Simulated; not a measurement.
Computed with an electronic-structure code on PBE0-D4/def2-TZVP structures; ΔE is electronic, products minus reactants. CCSD(T)/CBS is the MP2 limit (def2-TZVPP, def2-QZVPP) plus CCSD(T) − MP2 in def2-TZVPP, frozen cores. This one scheme is used for every species. DFT in def2-TZVPP. B3LYP here is the variant with VWN-RPA as its local correlation; programs differ in this. One conformer a species, not always the lowest.

Consider the substitution at a C–C bond: `O=CCS` + `OC[SiH2]O` → `O=CO[SiH2]CO` + CH₃SH.

```
             level  ΔE (kcal/mol)
           PBE0-D4          -10.4
          B3LYP-D4          -11.3
               PBE           -9.9
            r2SCAN          -10.8
SCS-MP2/def2-TZVPP          -10.7
   CCSD/def2-TZVPP          -10.7
CCSD(T)/def2-TZVPP          -10.5
    CCSD/CBS(def2)           -9.8
```

(1) What does CCSD(T)/CBS give? (Best estimate.)

Largest T1 diagnostic among the species: 0.014.

Answers

(1) The program gave: -9.6 kcal/mol. The listed levels differ from it by -0.8, -1.7, -0.3, -1.2, -1.1, -1.1, -0.9, -0.2 kcal/mol.

In def2-TZVPP, CCSD(T) changes the Hartree–Fock value by +3.9 kcal/mol (the triples alone add +0.2 kcal/mol) and MP2 changes it by +4.3 kcal/mol.

CCSD(T)/CBS has its own doubt, a few kJ/mol and more with outer-core shells, so smaller differences from it don't rank the levels.

Wall times of runs on species here (6 to 12 atoms): PBE0-D4/def2-TZVPP single point (4 runs), 0.35 to 3.9 s each; CCSD(T)/def2-TZVPP single point (4 runs), 1.4 s to 5.6 min each. They ran on 2 to 4 threads of various Arm Neoverse and Intel Xeon processors. The hosts were shared with other jobs. The program was a development build.
